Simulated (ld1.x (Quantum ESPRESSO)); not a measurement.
**lithium: ultrasoft pseudisation with PBE, scalar-relativistic reference atom.**

| Property | Result |
| --- | --- |
| Element | lithium |
| Generator | ld1.x (Quantum ESPRESSO) 7.5 |
| Type | ultrasoft |
| Functional | PBE |
| Relativity | scalar-relativistic |
| Frozen core | [He] |
| Valence charge | 1 |
| Reference configuration | 2s1 2p0 |
| Partial waves | 2s (bound): rcut 0.50, rcutus 0.65 bohr; 2s channel at 3.35 Ry: rcut 0.50, rcutus 0.65 bohr; 2p (bound, empty): rcut 3.50, rcutus 4.35 bohr; 2p channel at 3.45 Ry: rcut 3.50, rcutus 4.35 bohr; 3d channel at 0.2 Ry: rcut 3.00, rcutus 3.75 bohr; 3d channel at 2.1 Ry: rcut 3.00, rcutus 3.75 bohr |
| Local potential | all-electron potential smoothed inside 4.05 bohr (lloc = -1) |
| Core correction | a·sin(br)/r model core, default radius (core density twice the valence density) |
| Augmentation charge | PSQ, radius 0.45 bohr |

All-electron outer shells of the reference configuration (PBE, scalar-relativistic, ld1.x):

```tsv
shell	level (eV)	outermost node (bohr)	outermost maximum (bohr)
1s	-51.85	–	0.36
2s	-2.87	0.83	3.12
2p	-1.09	–	3.81
```

**Question.** Does the generator finish with these settings?

**Answer.** No. ld1.x (Quantum ESPRESSO) 7.5 stopped with "run_pseudo: Errors in PS-KS equation": the pseudo-atom solver did not find the valence states with the expected number of nodes, which is the usual sign of a ghost state. The 2s radius of 0.65 bohr lies inside the outermost node of the all-electron wave at 0.83 bohr. Before that it printed "Warning: n=1, l=0 expected 0 nodes, found 1".

Run time: the calculation behind this lasted 0.37 s of wall time on one thread (processor not recorded).
